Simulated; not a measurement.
The same hydrolysis along the group Mg, Zn, Cd.

Computed with an electronic-structure code on PBE0-D4/def2-TZVP structures; ΔE is electronic, products minus reactants. CCSD(T)/CBS adds triple-zeta CCSD(T) − MP2 to the extrapolated MP2 energy (def2 sets, frozen cores). This one scheme is used for every species. DFT in def2-TZVPP. Elements past krypton have def2 core potentials. For Cd, Mg outer-core shells are correlated without core-valence functions, which leaves a few kJ/mol of doubt a bond. Scalar relativity is left out up to krypton. Each species was taken in one conformer, which may not be the lowest.

```json
{"reaction": "`[NH2][Mg][SH]` + H₂O → `[OH][Mg][SH]` + NH₃", "RPA@PBE/def2-TZVPP (kcal/mol)": "-13.6", "CCSD(T)/CBS(def2) (kcal/mol)": "-14.6"}
{"reaction": "`[NH2][Zn][SH]` + H₂O → `[OH][Zn][SH]` + NH₃", "RPA@PBE/def2-TZVPP (kcal/mol)": "-5.6", "CCSD(T)/CBS(def2) (kcal/mol)": "-5.4"}
{"reaction": "`[NH2][Cd][SH]` + H₂O → `[OH][Cd][SH]` + NH₃", "RPA@PBE/def2-TZVPP (kcal/mol)": "-3.6", "CCSD(T)/CBS(def2) (kcal/mol)": "-3.6"}
```

Largest T1 diagnostic: 0.016, for `[OH][Zn][SH]`.

Wall times of runs on species here: PBE0-D4/def2-TZVP vibrational analysis (8 runs), 0.8 to 43 s each. They ran on 2 to 4 threads of various AMD EPYC, Arm Neoverse and Intel Xeon processors (where recorded). Some shared hosts; development build.
